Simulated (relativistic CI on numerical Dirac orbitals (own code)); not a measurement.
**Radial parameters of Th XXII**

These numbers are calculated, not measured: Dirac-Coulomb-Breit CI, orbitals from a KLI potential per configuration, QED by a radiative potential, unscaled Slater integrals (own radial code, finite nucleus).

Slater integrals F^k, G^k are unscaled and averaged over j, outside the closed core [Kr] 4d10 4f14; ζ comes from projecting the Hamiltonian with its Breit term on Σ l·s of the shell.

- 5s²5p⁶5d: ζ(5d) = 29758 cm⁻¹; <r>(5d) = 0.8075, <r^2>(5d) = 0.7315 (bohr units).
- 5s²5p⁶5f: ζ(5f) = 4144.7 cm⁻¹; <r>(5f) = 0.9151, <r^2>(5f) = 0.948 (bohr units).
- 5s²5p⁵5d²: ζ(5p) = 291870, F^2(5d,5d) = 130270, F^4(5d,5d) = 90059, F^2(5p,5d) = 135160, G^1(5p,5d) = 167750, G^3(5p,5d) = 107140, ζ(5d) = 29930 cm⁻¹; <r>(5p) = 0.727, <r^2>(5p) = 0.5909, <r>(5d) = 0.8066, <r^2>(5d) = 0.73 (bohr units).

(1) Give the Racah parameters of the d shell in 5s²5p⁵5d².

In this model ζ of a weakly bound d, f or g electron outside closed shells comes out too small, for d by up to a factor of two or three and at times with the wrong sign; that of an outer p electron is too small as well.

Averages of the first 10 configurations, taken without configuration mixing, which lowers the lowest level and can move excited configurations by several eV; other configurations of the list can lie among them:

```
Configuration  Parity  States  Average energy above the lowest level (eV)
     5s²5p⁶5d    even      10                                         6.7
     5s²5p⁶5f     odd      14                                       128.8
    5s²5p⁵5d²     odd     270                                       126.0
     5s²5p⁶6s    even       2                                       118.8
     5s5p⁶5d²    even      90                                       230.5
     5s²5p⁶5g    even      18                                       227.7
   5s²5p⁵5d5f    even     840                                       246.9
     5s²5p⁶6p     odd       6                                       160.0
    5s5p⁶5d5f     odd     280                                       352.0
   5s²5p⁵5d5g     odd    1080                                       346.3
```

Results:

(1) B = F²/49 − 5F⁴/441 = 1638 cm⁻¹ and C = 35F⁴/441 = 7148 cm⁻¹.

Cost: the run behind this took 3.2 s of wall time on one thread of AMD EPYC 7R43 (Zen 3). The host was shared with other jobs, which can slow a run.
